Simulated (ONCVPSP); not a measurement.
**An odd input for ONCVPSP 4.0.1 (Ta)**

Command:

```bash
oncvpsp.x < Ta.dat > Ta.out
```

Input:

```
# ATOM AND REFERENCE CONFIGURATION
# atsym  z   nc   nv     iexc    psfile
  Ta 73.00   10    4        0      upf
#
#   n    l    f
    1    0    2.00
    2    0    2.00
    2    1    6.00
    3    0    2.00
    3    1    6.00
    3    2   10.00
    4    0    2.00
    4    1    6.00
    4    2   10.00
    4    3   14.00
    5    0    2.00
    5    1    6.00
    5    2    3.00
    6    0    2.00
#
# PSEUDOPOTENTIAL AND OPTIMIZATION
# lmax
    2
#
#   l,   rc,      ep,       ncon, nbas, qcut
    0    1.80    0.00    4    7    8.80
    1    1.25    0.00    4    8    6.20
    2    2.60    0.00    3    8    6.40
#
# LOCAL POTENTIAL
# lloc, lpopt,  rc(5),   dvloc0
    4    5    1.00    0.00
#
# VANDERBILT-KLEINMAN-BYLANDER PROJECTORs
# l, nproj, debl
    0    3    3.30
    1    1    2.50
    2    2    1.90
#
# MODEL CORE CHARGE
# icmod, fcfact, rcfact
    3    6.00    1.55
#
# LOG DERIVATIVE ANALYSIS
# epsh1, epsh2, depsh
   -4.00    5.00    0.02
#
# OUTPUT GRID
# rlmax, drl
    6.00    0.01
#
# TEST CONFIGURATIONS
# ncnf
    4
# nvcnf
#   n    l    f
    4
    5    0    2.00
    5    1    6.00
    5    2    3.00
    6    0    1.00
#
    4
    5    0    2.00
    5    1    6.00
    5    2    3.00
    6    0    0.00
#
    4
    5    0    2.00
    5    1    6.00
    5    2    2.00
    6    0    0.00
#
    4
    5    0    1.00
    5    1    6.00
    5    2    3.00
    6    0    2.00
#
```

This is an input that runs to its end, with one change: iexc set to 0. The unchanged file is no sound one. Note: no bound ghost flagged; GHOST(+) flagged for s at 62.1 eV, d at 64.6 eV.

Question: How does the run end?

Answer: The program refuses the input: "test_data: must have iexc <=4, iexc /= 0.".

```
ONCVPSP  (Optimized Norm-Conservinng Vanderbilt PSeudopotential)
scalar-relativistic version 4.0.1

test_data: must have iexc <=4, iexc /= 0.
  negative values for libxc
ERROR: test_data found   1 ERROR; stopping
```
